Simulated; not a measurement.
Total energies of C2H8NO2V, SMILES `C[O][V]([CH3])([NH2])=[O]`.

Cartesian coordinates in Å:
```
C -1.7545 0.1911 1.3062
O -0.3807 -0.0471 1.4221
V 0.9181 0.1229 0.2463
C 0.7082 -1.4684 -0.9845
N 0.8741 1.5891 -0.8343
O 2.3366 -0.0095 0.8785
H -2.0594 0.4304 0.2786
H -2.0405 1.0258 1.9538
H -2.3034 -0.7003 1.6248
H 1.5070 -1.4779 -1.7272
H 0.7571 -2.3760 -0.3780
H -0.2627 -1.4091 -1.4853
H 1.6591 2.1999 -1.0060
H 0.0409 1.9292 -1.2951
```

Total charge 0; spin multiplicity 1. Correlated methods include outer-core shells of V, which these sets cover unevenly. Scalar relativity is left out up to krypton. The structure was optimised at the PBE0-D4/def2-TZVP level. It is one conformer, not always the lowest. Basis def2-TZVPP.

RPA on PBE orbitals: Hartree–Fock energy of these orbitals -1227.39999 Eh, correlation -2.54011 Eh (frozen core).

```tsv
functional	energy without D4 (Eh)	D4 term (kJ/mol)
r2SCAN	-1230.30009	-7.3
B97M-V	-1230.17868	–
PBE0	-1229.90768	-23.5
B3LYP	-1230.48175	-43.5
r2SCANh	-1230.25098	-7.8
r2SCAN0	-1230.18051	-8.5
HSE06 (plane-wave form)	-1229.88549	-21.9
ωB97X-V	-1230.20872	–
ωB97M-V	-1230.25143	–
B2PLYP	-1230.09772	–
```

Question: Give the same for LDA (SPW92), PBE, revPBE, BLYP, BHLYP, CAM-B3LYP, LC-ωPBE, PBE-QIDH. (An estimate is asked.)

Answer: the program gave:
```json
{"functional": "LDA (SPW92)", "energy without D4 (Eh)": "-1226.07940", "D4 term (kJ/mol)": "–"}
{"functional": "PBE", "energy without D4 (Eh)": "-1229.93265", "D4 term (kJ/mol)": "-27.4"}
{"functional": "revPBE", "energy without D4 (Eh)": "-1230.30044", "D4 term (kJ/mol)": "-79.7"}
{"functional": "BLYP", "energy without D4 (Eh)": "-1230.44667", "D4 term (kJ/mol)": "-58.6"}
{"functional": "BHLYP", "energy without D4 (Eh)": "-1230.19361", "D4 term (kJ/mol)": "-33.2"}
{"functional": "CAM-B3LYP", "energy without D4 (Eh)": "-1230.36001", "D4 term (kJ/mol)": "-23.9"}
{"functional": "LC-ωPBE", "energy without D4 (Eh)": "-1230.07757", "D4 term (kJ/mol)": "–"}
{"functional": "PBE-QIDH", "energy without D4 (Eh)": "-1229.76254", "D4 term (kJ/mol)": "–"}
```

B3LYP takes the VWN-RPA correlation (the form of Gaussian; ORCA's B3LYP/G). HSE06 is the plane-wave form, built on full-range PBE exchange. The double hybrids freeze the cores in their second-order part.

LC-ωPBE has ω = 0.4 bohr⁻¹.

Wall times of runs on this molecule (14 atoms): PBE0-D4/def2-TZVPP single point, 8.5 s; B97M-V/def2-TZVPP single point, 11 s; wB97X-V/def2-TZVPP single point, 11 s; PBE0-D4/def2-TZVP relaxation, 20 s; LC-wPBE/def2-TZVPP single point, 26 s; PBE0-D4/def2-TZVP vibrational analysis, 3.3 min. They ran on one NVIDIA H100 GPU, with 2 threads (processor not recorded). Some GPUs were shared with other jobs. The program was a development build.
